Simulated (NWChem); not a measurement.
System: AlNH4F2; SMILES of its parts N.[AlH]([F])[F]

```xyz
8

Al    -0.2957    -0.0036     0.4464
H     -0.3426     0.3054     1.9985
F     -0.8084     1.1932    -0.6182
F     -0.6075    -1.5766    -0.0607
N      1.6651     0.0286    -0.1000
H      1.8966    -0.8812    -0.5040
H      2.3314     0.2268     0.6471
H      1.7796     0.7360    -0.8287
```
Atoms are numbered in this order, from 1.

Program: NWChem. Pople sets run with spherical d functions. Coordinates come from a PBE0/def2-SVP optimisation. GIAO values for the isolated, static molecule; σ is the absolute isotropic shielding, δ = σ(reference) − σ with the isolated reference molecule computed at the same levels (19F: trichlorofluoromethane, 1H: tetramethylsilane, 15N: ammonia).

For level Hartree-Fock/6-31G*:

```yaml
"σ Al1 (ppm)": 561.5
"δ H2 (ppm)": 4.42
"δ F3 (ppm)": -112.9
"δ N5 (ppm)": 14.9
"δ H6 (rotor mean) (ppm)": 1.96
```

**Question.** How do the values read with level LDA (Slater exchange, VWN5)/pcSseg-1 instead?

**Answer.** The σ Al1 (ppm) comes out as 450.4 and the δ H2 (ppm) is 4.23. The δ F3 (ppm) comes out as -185.6, the δ N5 (ppm) is 43.4 and the δ H6 (rotor mean) (ppm) comes out as 1.72.
